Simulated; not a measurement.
All-electron atom: the plutonium ion Pu16+ in [Xe] 4f14 5d10 (the NIST ground configuration).

Calculated with a radial shooting solver on a logarithmic mesh with Libxc functionals: non-relativistic Kohn-Sham, PBE, spin-polarised, spherical densities, point nucleus; relativity is left out, which matters for an element this heavy.

Energy parts (Ry):
part                        energy
total                  -53886.4851
kinetic                 53876.9687
electron-nucleus      -126150.7055
Hartree                 19267.4070
exchange-correlation     -880.1554

Orbitals (lengths in bohr, moments of r in powers of bohr; <r^-3> diverges for s and p1/2):
| orbital | occ. | eigenvalue (Ry) | <r^-3> | <r^2> |
|---|---|---|---|---|
| 1s | 2 | -7742.171 | - | 0.0003456 |
| 2s | 2 | -1366.131 | - | 0.005298 |
| 2p | 6 | -1323.372 | 30090 | 0.003888 |
| 3s | 2 | -362.4763 | - | 0.03181 |
| 3p | 6 | -341.4818 | 6845 | 0.02899 |
| 3d | 10 | -302.2607 | 1248 | 0.02188 |
| 4s | 2 | -107.9224 | - | 0.1416 |
| 4p | 6 | -98.15615 | 1791 | 0.1417 |
| 4d | 10 | -79.93519 | 300.9 | 0.1397 |
| 4f | 14 | -54.66808 | 78.55 | 0.1293 |
| 5s | 2 | -39.10343 | - | 0.5679 |
| 5p | 6 | -35.17524 | 462.2 | 0.6083 |
| 5d | 10 | -28.18582 | 68.74 | 0.7103 |

The highest occupied level is 5d at -383.49 eV. The electron density at the nucleus is 5.998e+05 e/bohr^3. The density falls to 0.001 e/bohr^3 at r = 1.91 bohr. For comparison, the ionisation energy in NIST's Atomic Spectra Database is 389 eV (theoretical). In exact Kohn-Sham theory the highest level is minus the ionisation energy; the functional's error, spin-orbit coupling or QED terms that a run lacks, the filling of open shells and the uncertainty of a tabulated value can all part the two.

The calculation behind this needed 0.22 s (wall time) on one thread (processor not recorded).
